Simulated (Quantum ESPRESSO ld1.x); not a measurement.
ld1.x (Quantum ESPRESSO 7.5) input

```
 &input
    atom='U',
    iswitch=1,
    rel=2,
    dft='EV93',
    config='[Xe] 4f14 5d10 5f2 6s1 6p6 6f1',
    rel_dist='energy',
    verbosity='high',
    lsmall=.true.,
    prefix='ld1',
    max_out_wfc=37,
    file_charge='ld1.rho',
 /
```

Output (excerpt):

```
     Program LD1 v.7.5 starts

     --------------------------- All-electron run ----------------------------

     dirac relativistic calculation

     atomic number is 92.00
     dft =EV93   lsd =0 sic =0 latt =0  beta=0.20 tr2=1.0E-14
     Exchange-correlation= EV93
                           (   1   4  25   0   0   0   0)
     mesh =2141 r(mesh) =  99.30654 a.u. xmin = -8.00 dx = 0.00800
     1 Ry =  13.60569312 eV, c = 137.03599908

     n l j   nl                  e(Ry)          e(Ha)          e(eV)
     Spin orbit split results
     1 0 0.5 1S 1( 2.00)   -8517.706083772   -4258.853041886-115889.2950877
     2 0 0.5 2S 1( 2.00)   -1593.592003337    -796.796001669 -21681.9237607
     2 1 0.5 2P 1( 2.00)   -1535.686271760    -767.843135880 -20894.0761468
     2 1 1.5 2P 1( 4.00)   -1254.377267211    -627.188633606 -17066.6721581
     3 0 0.5 3S 1( 2.00)    -404.867252023    -202.433626011  -5508.4995866
     3 1 0.5 3P 1( 2.00)    -378.776538358    -189.388269179  -5153.5173431
     3 1 1.5 3P 1( 4.00)    -313.945899143    -156.972949571  -4271.4515610
     4 0 0.5 4S 1( 2.00)    -105.762025962     -52.881012981  -1438.9656693
     4 1 0.5 4P 1( 2.00)     -94.044074213     -47.022037106  -1279.5348138
     4 1 1.5 4P 1( 4.00)     -77.145912377     -38.572956189  -1049.6236095
     3 2 1.5 3D 1( 4.00)    -273.099844976    -136.549922488  -3715.7126827
     3 2 2.5 3D 1( 6.00)    -259.953867881    -129.976933941  -3536.8525525
     5 0 0.5 5S 1( 2.00)     -26.120506425     -13.060253213   -355.3875946
     5 1 0.5 5P 1( 2.00)     -21.589894454     -10.794947227   -293.7454785
     5 1 1.5 5P 1( 4.00)     -17.604120266      -8.802060133   -239.5162580
     4 2 1.5 4D 1( 4.00)     -58.617247295     -29.308623648   -797.5282784
     4 2 2.5 4D 1( 6.00)     -55.509528194     -27.754764097   -755.2456060
     4 3 2.5 4F 1( 6.00)     -31.171443028     -15.585721514   -424.1090880
     4 3 3.5 4F 1( 8.00)     -30.361474114     -15.180737057   -413.0888996
     5 2 1.5 5D 1( 4.00)     -10.982093152      -5.491046576   -149.4189893
     5 2 2.5 5D 1( 6.00)     -10.384185223      -5.192092611   -141.2840375
     5 3 2.5 5F 1( 2.00)      -3.449814972      -1.724907486    -46.9371238
     5 3 3.5 5F 1( 0.00)      -3.373452892      -1.686726446    -45.8981648
     6 0 0.5 6S 1( 1.00)      -6.627388773      -3.313694386    -90.1702178
     6 1 0.5 6P 1( 2.00)      -5.242132887      -2.621066444    -71.3228514
     6 1 1.5 6P 1( 4.00)      -4.480150476      -2.240075238    -60.9555525
     6 3 2.5 6F 1( 1.00)      -1.323462830      -0.661731415    -18.0066291
     6 3 3.5 6F 1( 0.00)      -1.314479805      -0.657239902    -17.8844088
     Averaged results
     1 0     1S 1( 2.00)   -8517.706083772   -4258.853041886-115889.2950877
     2 0     2S 1( 2.00)   -1593.592003337    -796.796001669 -21681.9237607
     2 1     2P 1( 6.00)   -1348.146935394    -674.073467697 -18342.4734877
     3 0     3S 1( 2.00)    -404.867252023    -202.433626011  -5508.4995866
     3 1     3P 1( 6.00)    -335.556112214    -167.778056107  -4565.4734883
     4 0     4S 1( 2.00)    -105.762025962     -52.881012981  -1438.9656693
     4 1     4P 1( 6.00)     -82.778632989     -41.389316495  -1126.2606776
     3 2     3D 1(10.00)    -265.212258719    -132.606129360  -3608.3966046
     5 0     5S 1( 2.00)     -26.120506425     -13.060253213   -355.3875946
     5 1     5P 1( 6.00)     -18.932711662      -9.466355831   -257.5926649
     4 2     4D 1(10.00)     -56.752615835     -28.376307917   -772.1586750
     4 3     4F 1(14.00)     -30.708603648     -15.354301824   -417.8118375
     5 2     5D 1(10.00)     -10.623348395      -5.311674197   -144.5380182
     5 3     5F 1( 2.00)      -3.406179498      -1.703089749    -46.3434330
     6 0     6S 1( 1.00)      -6.627388773      -3.313694386    -90.1702178
     6 1     6P 1( 6.00)      -4.734144613      -2.367072306    -64.4113188
     6 3     6F 1( 1.00)      -1.318329673      -0.659164836    -17.9367890

     final scf error:  8.7E-15 reached in  28 iterations

     Etot =  -56163.664841 Ry,  -28081.832420 Ha, -764145.588489 eV

     Ekin =   68936.190050 Ry,   34468.095025 Ha,  937924.646887 eV
     Encl = -144780.407168 Ry,  -72390.203584 Ha,-1969837.790148 eV
     Eh   =   20642.721251 Ry,   10321.360625 Ha,  280858.530559 eV
     Exc  =    -962.168974 Ry,    -481.084487 Ha,  -13090.975786 eV

     normalization and overlap integrals

     s(1S/1S) =  1.000000  <r> =   0.0136  <r2> =    0.0003  r(max) =   0.0081
     LC norm =  0.87224898 + SC norm =  0.12775102 =  1.00000000
     s(2S/2S) =  1.000000  <r> =   0.0565  <r2> =    0.0039  r(max) =   0.0481
     LC norm =  0.96991187 + SC norm =  0.03008813 =  1.00000000
     s(2P/2P) =  1.000000  <r> =   0.0458  <r2> =    0.0027  r(max) =   0.0352
     LC norm =  0.96982873 + SC norm =  0.03017127 =  1.00000000
     s(2P/2P) =  1.000000  <r> =   0.0560  <r2> =    0.0038  r(max) =   0.0437
     LC norm =  0.97450059 + SC norm =  0.02549941 =  1.00000000
     s(3S/3S) =  1.000000  <r> =   0.1471  <r2> =    0.0249  r(max) =   0.1373
     LC norm =  0.98967471 + SC norm =  0.01032529 =  1.00000000
     s(3P/3P) =  1.000000  <r> =   0.1382  <r2> =    0.0224  r(max) =   0.1267
     LC norm =  0.98973512 + SC norm =  0.01026488 =  1.00000000
     s(3P/3P) =  1.000000  <r> =   0.1566  <r2> =    0.0285  r(max) =   0.1440
     LC norm =  0.99110659 + SC norm =  0.00889341 =  1.00000000
     s(4S/4S) =  1.000000  <r> =   0.3198  <r2> =    0.1156  r(max) =   0.3055
     LC norm =  0.99625783 + SC norm =  0.00374217 =  1.00000000
     s(4P/4P) =  1.000000  <r> =   0.3183  <r2> =    0.1154  r(max) =   0.3007
     LC norm =  0.99636424 + SC norm =  0.00363576 =  1.00000000
     s(4P/4P) =  1.000000  <r> =   0.3547  <r2> =    0.1429  r(max) =   0.3363
     LC norm =  0.99688874 + SC norm =  0.00311126 =  1.00000000
     s(3D/3D) =  1.000000  <r> =   0.1351  <r2> =    0.0214  r(max) =   0.1115
     LC norm =  0.99121546 + SC norm =  0.00878454 =  1.00000000
     s(3D/3D) =  1.000000  <r> =   0.1405  <r2> =    0.0230  r(max) =   0.1160
     LC norm =  0.99155873 + SC norm =  0.00844127 =  1.00000000
     s(5S/5S) =  1.000000  <r> =   0.6676  <r2> =    0.4980  r(max) =   0.6327
     LC norm =  0.99880361 + SC norm =  0.00119639 =  1.00000000
     s(5P/5P) =  1.000000  <r> =   0.6947  <r2> =    0.5417  r(max) =   0.6533
     LC norm =  0.99889844 + SC norm =  0.00110156 =  1.00000000
     s(5P/5P) =  1.000000  <r> =   0.7723  <r2> =    0.6690  r(max) =   0.7249
     LC norm =  0.99907509 + SC norm =  0.00092491 =  1.00000000
     s(4D/4D) =  1.000000  <r> =   0.3515  <r2> =    0.1424  r(max) =   0.3231
     LC norm =  0.99709978 + SC norm =  0.00290022 =  1.00000000
     s(4D/4D) =  1.000000  <r> =   0.3624  <r2> =    0.1511  r(max) =   0.3336
     LC norm =  0.99722724 + SC norm =  0.00277276 =  1.00000000
     s(4F/4F) =  1.000000  <r> =   0.3519  <r2> =    0.1451  r(max) =   0.2843
     LC norm =  0.99756996 + SC norm =  0.00243004 =  1.00000000
     s(4F/4F) =  1.000000  <r> =   0.3573  <r2> =    0.1494  r(max) =   0.2889
     LC norm =  0.99762232 + SC norm =  0.00237768 =  1.00000000
     s(5D/5D) =  1.000000  <r> =   0.8626  <r2> =    0.8437  r(max) =   0.7852
     LC norm =  0.99926169 + SC norm =  0.00073831 =  1.00000000
     s(5D/5D) =  1.000000  <r> =   0.8894  <r2> =    0.8969  r(max) =   0.8043
     LC norm =  0.99929965 + SC norm =  0.00070035 =  1.00000000
     s(5F/5F) =  1.000000  <r> =   1.2715  <r2> =    1.9062  r(max) =   1.0143
     LC norm =  0.99964511 + SC norm =  0.00035489 =  1.00000000
     s(5F/5F) =  1.000000  <r> =   1.2941  <r2> =    1.9746  r(max) =   1.0390
     LC norm =  0.99965654 + SC norm =  0.00034346 =  1.00000000
     s(6S/6S) =  1.000000  <r> =   1.4292  <r2> =    2.2715  r(max) =   1.3314
     LC norm =  0.99968554 + SC norm =  0.00031446 =  1.00000000
     s(6P/6P) =  1.000000  <r> =   1.5661  <r2> =    2.7351  r(max) =   1.4423
     LC norm =  0.99973793 + SC norm =  0.00026207 =  1.00000000
     s(6P/6P) =  1.000000  <r> =   1.7457  <r2> =    3.3956  r(max) =   1.6132
     LC norm =  0.99978574 + SC norm =  0.00021426 =  1.00000000
     s(6F/6F) =  1.000000  <r> =   3.8792  <r2> =   16.9375  r(max) =   3.4771
     LC norm =  0.99994677 + SC norm =  0.00005323 =  1.00000000
     s(6F/6F) =  1.000000  <r> =   3.9155  <r2> =   17.2540  r(max) =   3.5332
     LC norm =  0.99994729 + SC norm =  0.00005271 =  1.00000000

     LC charge = 87.25249213 + SC charge =  0.74750787 = 88.00000000

     ------------------------ End of All-electron run ------------------------
```

Run on one thread of a shared host, so times are rough (Intel(R) Xeon(R) Processor @ 2.60GHz): 0.96 s of CPU time, 1 s wall, 28 iterations on 2141 mesh points.
